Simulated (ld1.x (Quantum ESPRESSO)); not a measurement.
Before and after: TM potential for astatine (At)

ld1.x (Quantum ESPRESSO) 7.5 input, shortened:

```
&input
   title='At', zed=85., rel=1, dft='PZ', iswitch=3,
   config='[Xe] 4f14 5d10 6s1.75 6p5.25 6d-2'
 /
 &inputp
   pseudotype=2, tm=.true., lloc=1,
   nlcc=.false.
 /
3
6S  1  0   1.75   0.00  1.35  1.35  0.0
6D  3  2  -2.00   0.40  1.90  1.90  0.0
6P  2  1   5.25   0.00  1.80  1.80  0.0
 &test
   configts(1)='6s1.75 6p5.25'
 /
```

Change: core correction a·sin(br)/r model core inside 1.44 bohr.

Cutoffs: the cutoffs (Ry, on a coarse ladder) from which the occupation-weighted sum of valence levels, in a spherical-Bessel basis at the reference potential, stays within 10 and 1 mRy of its value at 400 Ry; they do not see the model core or the augmentation charge, which bear on the density cutoff. Errors are all-electron minus pseudo energies relative to the spin-unpolarised reference configuration.

Problem. How do hardness, ghosts and transferability respond?

Solution. The potential gets neither clearly harder nor softer (100 Ry and 200 Ry → 100 Ry and 200 Ry); both files keep a bound ghost (d, s); of the 9 tests that both files solve, the error grows in 7 and shrinks in 2 by more than 15 % and 0.3 meV (median size 2.8 → 7.0 meV). A model core, the more so a compact one, raises the density cutoff, which this test does not measure.

```csv
quantity,base,changed
"cutoff, loose",100 Ry,100 Ry
"cutoff, tight",200 Ry,200 Ry
bound ghosts,"d, s","d, s"
"error for 6s2 6p5, meV [ΔE -3.21 eV]",+0.9,-2.5
"error for 6s2 6p4, meV [ΔE 7.48 eV]",+1.4,-7.0
"error for 6s2 6p3, meV [ΔE 26.44 eV]",+2.8,-40
"error for 6s2 6p5.3, meV [ΔE -4.94 eV]",+1.3,-2.6
"error for 6s1 6p6, meV [ΔE 9.77 eV]",+7.5,-22
"error for 6s2 6p1, meV [ΔE 91.92 eV]",-11,-422
"error for 6s2 6p2, meV [ΔE 54.40 eV]",-0.6,-152
"error for 6s1.75 6p5.25 (spin-polarised), meV [ΔE -0.11 eV]",+37,+0.1
"error for 6s2 6p5 (spin-polarised), meV [ΔE -3.32 eV]",+22,-2.9
s: phases at 2.04 bohr within 0.05 rad from the reference energy up to (Ry; the scan ends near 5),2.1,2.1
p: phases at 2.04 bohr within 0.05 rad from the reference energy up to (Ry; the scan ends near 5),2.0,2.0
d: phases at 2.04 bohr within 0.05 rad from the reference energy up to (Ry; the scan ends near 5),1.8,1.8
```

 A true bound ghost makes a file unfit for plane-wave use even where its test errors are small: the radial tests pick states by their node count and pass the ghost by.

Time and hardware: of two timed runs behind this, the shorter took 2.1 s of wall time and the longer 2.9 s, on one thread (processor not recorded).
